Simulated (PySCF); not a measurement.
Removal energies of Db⁸⁷⁺ from EOM-IP-GCCSD

Reference: closed-shell Db⁸⁷⁺, [Ar]; one electron is removed. Calculated with PySCF 2.14, two-component X2C-1e with screened spin-orbit coupling, an even-tempered Gaussian basis (16 s from 14 bohr⁻², ratio 2.6; 15 p from 18 bohr⁻², ratio 2.6; 5 d from 18 bohr⁻², ratio 2.8; 3 f from 260 bohr⁻², ratio 2.8); frozen [Ne]; the 56 highest virtual spinors dropped; of the others 54 kept and the rest restored at second order. No Breit or QED terms. Binding energies in eV.

```json
{"level": "3s1/2", "Koopmans": "15762.3", "second order": "15746.2", "EOM-CCSD": "15722.7"}
{"level": "3p1/2", "Koopmans": "15378.2", "second order": "15376.8", "EOM-CCSD": "15376.5"}
{"level": "3p3/2", "Koopmans": "13312.7", "second order": "13314.4", "EOM-CCSD": "13314.7"}
```

One-hole weights below 0.9, a sign of mixing with satellites: 3s1/2 (0.68).

For comparison, the ionisation energy of Db⁸⁷⁺ is 13300 ± 250 eV (theoretical estimate listed by NIST; NIST Atomic Spectra Database, ionization energies).
